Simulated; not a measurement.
The numbers below are computed, except where a source is named.
All-electron atom: neutral roentgenium in [Hg] 5f14 6p5.75 6d10 7s1 7p0.25 (fractional occupations, a model configuration).

Level of theory: Dirac Kohn-Sham, SOGGA, spin-unpolarised, spherical densities, point nucleus; open shells are shared between the two j in proportion to 2j + 1 (a radial shooting solver on a logarithmic mesh with Libxc functionals).

Energy parts (hartree):
| part | energy |
|---|---|
| total | -46334.3813 |
| kinetic | 67010.5599 |
| electron-nucleus | -129216.1878 |
| Hartree | 16552.7125 |
| exchange-correlation | -681.4659 |

Orbitals (lengths in bohr, moments of r in powers of bohr; r(max) is where P^2 peaks; r(90%) holds 90 % of the orbital's charge):
| orbital | occ. | eigenvalue (hartree) | r(90%) | r(max) |
|---|---|---|---|---|
| 1s1/2 | 2 | -6912.701 | 0.0189 | 0.005328 |
| 2s1/2 | 2 | -1398.422 | 0.0658 | 0.03500 |
| 2p1/2 | 2 | -1353.708 | 0.0558 | 0.02306 |
| 2p3/2 | 4 | -973.3227 | 0.0735 | 0.03496 |
| 3s1/2 | 2 | -373.1322 | 0.161 | 0.1009 |
| 3p1/2 | 2 | -353.4116 | 0.154 | 0.09214 |
| 3p3/2 | 4 | -261.5924 | 0.186 | 0.1152 |
| 3d3/2 | 4 | -233.9447 | 0.165 | 0.08714 |
| 3d5/2 | 6 | -218.1753 | 0.173 | 0.09278 |
| 4s1/2 | 2 | -105.7520 | 0.333 | 0.2237 |
| 4p1/2 | 2 | -96.53471 | 0.332 | 0.2186 |
| 4p3/2 | 4 | -70.48076 | 0.392 | 0.2610 |
| 4d3/2 | 4 | -57.08494 | 0.388 | 0.2470 |
| 4d5/2 | 6 | -52.86494 | 0.404 | 0.2579 |
| 4f5/2 | 6 | -35.26757 | 0.387 | 0.2110 |
| 4f7/2 | 8 | -34.03135 | 0.394 | 0.2156 |
| 5s1/2 | 2 | -27.00889 | 0.648 | 0.4465 |
| 5p1/2 | 2 | -22.99955 | 0.666 | 0.4520 |
| 5p3/2 | 4 | -15.59776 | 0.787 | 0.5321 |
| 5d3/2 | 4 | -10.02911 | 0.849 | 0.5509 |
| 5d5/2 | 6 | -8.98340 | 0.886 | 0.5736 |
| 5f5/2 | 6 | -2.45938 | 1.09 | 0.6214 |
| 5f7/2 | 8 | -2.24527 | 1.12 | 0.6342 |
| 6s1/2 | 2 | -4.69740 | 1.34 | 0.8901 |
| 6p1/2 | 1.91667 | -3.30087 | 1.45 | 0.9396 |
| 6p3/2 | 3.83333 | -1.81464 | 1.81 | 1.138 |
| 6d3/2 | 4 | -0.33628 | 2.65 | 1.391 |
| 6d5/2 | 6 | -0.23297 | 2.95 | 1.485 |
| 7s1/2 | 1 | -0.33813 | 3.70 | 2.129 |
| 7p1/2 | 0.0833333 | -0.10161 | 5.39 | 2.633 |
| 7p3/2 | 0.166667 | -0.02994 | 9.31 | 3.943 |

The highest occupied level is 7p3/2 at -0.815 eV. Summed over all electrons, <r^2> = 84.17 bohr^2, which gives a Langevin (diamagnetic) susceptibility term of -66.7 x 10^-6 cm^3/mol.

Run time: the run behind this took 0.37 s of wall time on one thread (processor not recorded).
